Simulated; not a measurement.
Species: Al$_{2}$H$_{6}$, charge 0, singlet. Al2H6 (SMILES [AlH3].[AlH3]).
B3LYP-D3(BJ)/def2-TZVP minimum from the program:
```
Al
H 1 1.5709
H 1 1.5709 2 127.86
H 1 1.7346 2 109.28 3 135.64
Al 4 1.7346 1 97.41 2 107.90
H 5 1.5709 4 109.28 1 107.90
H 5 1.5709 6 127.86 4 -135.64
H 5 1.7346 6 109.28 4 88.72
```

Total energies in hartree. Radicals and triplets start from unrestricted determinants; spin-orbit coupling is neglected. Cores are frozen in correlated methods. No relativity. For partners of very few electrons the exact lower level stands in for a higher one.

| species | HF/cc-pV(T+d)Z | CCSD(T)/cc-pV(T+d)Z | HF/cc-pV(Q+d)Z | CCSD(T)/cc-pV(Q+d)Z | CCSDT(Q)/cc-pV(T+d)Z |
|---|---|---|---|---|---|
| 1: Al2H6 (SMILES [AlH3].[AlH3]) | -487.33735 | -487.58904 | -487.34381 | -487.60544 | -487.59024 |
| 2: Al (doublet) | -241.87908 | -241.93131 | -241.88044 | -241.93374 | -241.93179 |
| 3: H (doublet) | -0.49981 | -0.49981 | -0.49995 | -0.49995 | -0.49981 |

Task: Work out the atomisation energy (electronic, to ground-state atoms) in kcal/mol: take Hartree-Fock from cc-pV(Q+d)Z, extrapolate the CCSD(T) correlation energy as X^-3 (X = 3, 4), and add CCSDT(Q) - CCSD(T) in cc-pV(T+d)Z. 1 hartree = 627.51 kcal/mol.

Result: 
Species 1: correlation (64·(-0.26163) - 27·(-0.25169))/37 = -0.26888; step -0.00120; E1 = -487.34381 + (-0.26888) + (-0.00120) = -487.61389
Species 2: correlation (64·(-0.05330) - 27·(-0.05223))/37 = -0.05408; step -0.00048; E2 = -241.88044 + (-0.05408) + (-0.00048) = -241.93500
Species 3: correlation (64·(0.00000) - 27·(0.00000))/37 = 0.00000; step +0.00000; E3 = -0.49995 + (0.00000) + (+0.00000) = -0.49995
-1·E1 +2·E2 +6·E3 = 0.74419 hartree = 467.0 kcal/mol.
